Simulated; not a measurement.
Swapping CH3 for Cl on Ge: the atomisation energy

On one Ge centre that keeps H, n of the CH3 ligands are replaced by Cl. The atomisation energy (no zero-point term) y in kJ/mol at CCSD(T)/def2-TZVPP. Shapes: PBE0-D4/def2-TZVP. Programs: an electronic-structure code.

```
   molecule  n  y (kJ/mol)
  GeH(CH3)3  0        4951
GeH(CH3)2Cl  1           ?
GeH(CH3)Cl2  2        2557
     GeHCl3  3        1333
```

**Question.** Fit y = c + s·n to the known rows and predict GeH(CH3)2Cl.

**Answer.** 
1. Means of the 3 rows: n = 1.66667, y = 2947.0.
2. Σ(Δn)² = 4.6667, Σ(Δn·Δy) = -5622, so the slope is -5622/4.6667 = -1204.7.
3. Intercept: 2947.0 − (-1204.7) × 1.66667 = 4954.8. The largest residual of the fit is 12.
4. GeH(CH3)2Cl: 4954.8 + (-1204.7) × 1 = 3750 kJ/mol.

The run gave 3762 kJ/mol, so the prediction is off by -12 kJ/mol, about the largest residual. The steps per swap are -1189, -1205, -1224 kJ/mol. The slope is the difference between a Ge–Cl and a Ge–CH3 bond with the ligands’ own bonds. Other levels give for GeH(CH3)2Cl: wB97M-V/def2-TZVPP 3825; wB97X-V/def2-TZVPP 3838; CCSD(T)/def2-SVP 3631 kJ/mol. Spin-orbit coupling of the free atoms (CH3 0, Cl 4 kJ/mol each; the atoms kept shift only the intercept) is left out. Coupled cluster in double- or triple-zeta sets underbinds by a few per cent against its basis-set limit. Relativity is left out for Ge. Outer-core shells of Ge are correlated, in sets that cover them unevenly.

Cost: 16 timed runs behind this (inputs of 5 to 14 atoms) needed 1.4 s to 2.8 min of wall time each (median 8.8 s), on 2 to 4 threads of various AMD EPYC, Arm Neoverse and Intel Xeon processors (where recorded). Some hosts were shared with other jobs. The program was a development build.
